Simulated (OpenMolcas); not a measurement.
# How methods differ on CH4FOSi (SMILES [CH2][SiH](O)F)

CH4FOSi: 8 atoms, total charge 0, spin state doublet. SMILES: `[CH2][SiH](O)F`. The coordinates come from a PBE0-D4/def2-TZVP relaxation. This is one conformer, not always the lowest.

Quantity: the vertical ionisation energy (to the singlet cation), in eV. The values are calculated.

```tsv
level	kind	program	value (eV)	less CCSD(T)/def2-SVP	CPU time (all runs)
UHF/def2-SVP	Hartree–Fock	OpenMolcas	9.50	-0.28	22 s
USVWN5/def2-SVP	LDA	OpenMolcas	9.74	-0.04	69 s
U-revPBE/def2-SVP	GGA	OpenMolcas	9.66	-0.12	1.7 min
UTPSS/def2-SVP	meta-GGA	OpenMolcas	9.73	-0.05	2.1 min
UB3LYP/def2-SVP	global hybrid	OpenMolcas	9.89	+0.11	90 s
UBHLYP/def2-SVP	global hybrid	OpenMolcas	9.96	+0.18	87 s
UPBE0/def2-SVP	global hybrid	OpenMolcas	10.03	+0.25	89 s
ROCCSD(T)/def2-SVP	coupled cluster or CI	OpenMolcas	9.78	0.00	1.9 min
```

Differences are taken from ROCCSD(T)/def2-SVP for orientation; it has basis-set and higher-order errors of its own. The values span 9.50 to 10.03 eV. CPU times are rough (shared hosts, several kinds of processor and program).
